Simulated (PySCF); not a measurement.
The PySCF input:
```python
from pyscf import gto, scf, dft

mol = gto.Mole()
mol.atom = '''
    C    -1.153526    0.227040    0.001184
    C     0.253069    0.328129   -0.018958
    O     1.017620   -0.630344    0.020232
    H    -1.616066   -0.744118    0.054210
    H    -1.778481    1.100681   -0.035312
    H     0.656331    1.355176   -0.074111
'''
mol.basis = '3-21g'
mol.charge = 0
mol.spin = 1
mol.verbose = 4
mol.symmetry = True
mol.build()

mf = dft.UKS(mol)
mf.xc = 'b3lyp'
mf.kernel()
mf.analyze()
```

Estimate the <S^2> that B3LYP/3-21G run with PySCF returns for this input.

0.770

Predict the nuclear repulsion energy, which depends only on the geometry.

63.9534 Eh

Predict the HOMO energy from B3LYP/3-21G, taken as the highest occupied level of either spin.

-6.72 eV

The <S^2> and HOMO energy belong to the state on which the SCF converged, which isn't shown to be the lowest.
